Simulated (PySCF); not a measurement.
## `C#CC#C[SiH3]`, C4H4Si

Geometry:
```csv
atom,x (Å),y (Å),z (Å)
C1,3.200,0.945,-0.442
C2,2.056,0.607,-0.268
C3,0.767,0.227,-0.073
C4,-0.384,-0.113,0.104
Si5,-2.134,-0.629,0.369
H6,4.196,1.237,-0.592
H7,-2.691,0.196,1.444
H8,-2.863,-0.420,-0.885
H9,-2.133,-2.045,0.745
```

Level of theory: PySCF 2.14.0, TDDFT CAM-B3LYP/def2-SVPD excited states, vertical, gas phase. Geometry: GFN2-xTB.

Singlets 2 and 3, 5 and 6 lie within 0.01 eV of each other, so their separate moments and overlaps can depend on how they mix.

(1) Give the one- and two-photon strengths of the lowest singlets.

Answers

(1) δ for parallel linear polarisation; σ at the peak of a Lorentzian of half width 0.1 eV, single beam; Ω is circular over linear.
```
state  E (eV)      f  photon λ (nm)  δ (au)  σ (GM)     Ω                                  main
   S1    4.52  0.000            548    <0.1    0.00     –    HOMO→LUMO 0.48, HOMO−1→LUMO+1 0.47
   S2    4.72  0.000            525    0.13    0.00  1.50    HOMO−1→LUMO 0.34, HOMO→LUMO+1 0.34
   S3    4.72  0.000            525    0.13    0.00  1.50    HOMO−1→LUMO+1 0.34, HOMO→LUMO 0.33
   S4    7.03  0.000            353    <0.1    0.00     –  HOMO−2→LUMO 0.27, HOMO−3→LUMO+1 0.27
   S5    7.18  0.000            345      14    0.27  1.50    HOMO→LUMO+2 0.77, HOMO→LUMO+3 0.12
```

Among these, the strongest one-photon state is S5, the strongest two-photon state S5, with a dipole change of 2.8 D (relaxed, norm of the difference vector).

The PySCF run behind this (9 atoms in its input) took 11 s of wall time on one thread of Arm Neoverse V1. The host was shared, so the time is rough.
